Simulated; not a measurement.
Correlation energies from several functionals, in hartree. Species: As [Ar] 3d10 4s2 4p3; Ag43+ [He] 2s2; Og [Rn] 5f14 6d10 7s2 7p6; Lu+ [Xe] 4f14 6s2; Xe [Xe]. Calculated with a radial shooting solver on a logarithmic mesh with Libxc functionals: non-relativistic Kohn-Sham, PBE, spin-polarised, spherical densities, point nucleus. Every spin shell is full or empty, so the densities are truly spherical. Functionals are evaluated on that one density, not self-consistently.

functional,As,Ag43+,Og,Lu+,Xe
PW92,-2.9270,-0.51499,-12.886,-7.1834,-5.1784
PBE,-1.5581,-0.11240,-7.8584,-4.1658,-2.9169
LYP,-1.5567,-0.14267,-6.5808,-3.7666,-2.7456
PW91,-1.6918,-0.15573,-8.3903,-4.4783,-3.1476
OP (B88),-1.4963,-0.17147,-6.4979,-3.6782,-2.6664
revTPSS,-1.5859,-0.11778,-7.9072,-4.2055,-2.9544
SCAN,-1.5690,-0.12198,-7.9069,-4.2345,-2.9061
r2SCAN,-1.5802,-0.12247,-7.9113,-4.2526,-2.9247
B95,-1.8590,-0.22458,-9.8547,-5.1758,-3.5543
Tao-Mo,-1.4861,-0.091056,-7.7220,-4.0674,-2.8186

Time and hardware: 5 timed runs behind this took 0.06 to 0.35 s of wall time each (median 0.2 s), on one thread (processor not recorded).
